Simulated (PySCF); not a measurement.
# Computed structure and properties of [Pb(CCH)2]2+

System: [Pb(CCH)2]2+ (singlet); start: template (C2v). Method: PySCF 2.14.0, RKS B3LYP, Pb def2-SVP with ECP60, C def2-SVP, H def2-SVP; non-relativistic Hamiltonian with scalar-relativistic core potentials where named; density fitting; no spin-orbit coupling.

Input of the relaxation:

```python
mol = gto.M(atom='''
Pb     0.00000     0.00000    -0.22306
C      1.95240    -0.00000     0.65074
C      3.06600    -0.00000     1.14904
H      4.04260    -0.00000     1.58614
C     -1.95240     0.00000     0.65074
C     -3.06600     0.00000     1.14904
H     -4.04260     0.00000     1.58614''',
    basis={'Pb': 'def2-SVP', 'C': 'def2-SVP', 'H': 'def2-SVP'},
    ecp={'Pb': 'def2-SVP'},
    charge=2, spin=0)
mf = dft.RKS(mol, xc='B3LYP')
mf.grids.atom_grid = (50, 194)
mf = mf.density_fit()  # fitting sets: Pb def2-universal-JKFIT, C def2-universal-JKFIT, H def2-universal-JKFIT
mf.conv_tol = 1e-08; mf.max_cycle = 55
mf.kernel(dm0)  # dm0: converged density of the start geometry
# quasi-Newton relaxation in Cartesian coordinates to a largest gradient under 0.00045 Eh/bohr, steps kept in the point group
```

Run from Python with OMP_NUM_THREADS=2; the lines above give its settings. Where DIIS fails, smearing, a level shift and second-order steps follow.
It took 58 s on 2 threads of Arm Neoverse N1 (shared host), from the converged density of the start.

Course of the relaxation:

```
step  energy above end (eV)  largest force component within the symmetry (eV/Å)
   0                 0.9042                                               1.937
   1                 0.6166                                               1.441
   2                 0.3395                                               0.719
   3                 0.1642                                               0.498
   4                 0.0889                                               0.376
   5                 0.0494                                               0.228
   6                 0.0367                                               0.317
   7                 0.0313                                               0.298
  10                 0.0087                                               0.562
  11                 0.0045                                               0.408
  12                 0.0020                                               0.298
  13                 0.0002                                               0.065
  14                 0.0000                                               0.057
  15                 0.0000                                               0.017
```
(The steps between are left out.)

Relaxed geometry (D∞h):

```xyz
7

Pb    0.0000    0.0000    0.9311
C     1.9914    0.0000    0.9319
C     3.2156    0.0000    0.9363
H     4.3081    0.0000    0.9407
C    -1.9914    0.0000    0.9319
C    -3.2156    0.0000    0.9363
H    -4.3081    0.0000    0.9407
```

```tsv
contact	Å
Pb1–C2 (CCH)	1.991
Pb1–C5 (CCH)	1.991
```

On the finer grid (75, 302):

```json
{"HOMO": "-18.86 eV", "LUMO": "-14.15 eV", "Dipole about the centre of mass": "0.03 D", "Set of Mulliken populations of Pb1 outside the core potential": "s 3.59, p 7.21, d 10.06", "D3(BJ) dispersion energy (not in the energies)": "-0.302 eV"}
```

| atom | Mulliken (e) | Löwdin (e) | spin (e) |
| --- | --- | --- | --- |
| Pb1 | 1.14 | 1.50 | 0.00 |
| C2 | 0.13 | -0.22 | 0.00 |
| C3 | 0.11 | 0.35 | 0.00 |
| H4 | 0.18 | 0.13 | 0.00 |
| C5 | 0.13 | -0.22 | 0.00 |
| C6 | 0.11 | 0.35 | 0.00 |
| H7 | 0.18 | 0.13 | 0.00 |

On the grid (50, 194), as all that follows. Harmonic modes: a minimum; lowest 73 cm⁻¹ (negative: unstable), highest 3313 cm⁻¹, zero-point energy 0.996 eV.

Taking off one CCH (charge -1, singlet; the rest: singlet) in vacuum, both parts rigid, costs 26.58 eV; the small basis without counterpoise inflates it. Most of it is the attraction of opposite charges; other ways to part are cheaper, and one spin state was tried for the rest.

Rigid scan of CCH along the line from its metal, all other atoms held (where the atom bridges, its other bond changes as well):

distance to C2 (Å), energy (eV) and a bar:
```
     1.69      1.732 ##############################
     1.79      0.651 ###########
     1.89      0.139 ##
     1.99      0.000 
     2.09      0.101 ##
     2.19      0.349 ######
     2.39      1.050 ##################
```

One start shape was tried, so this needn't be the lowest isomer.
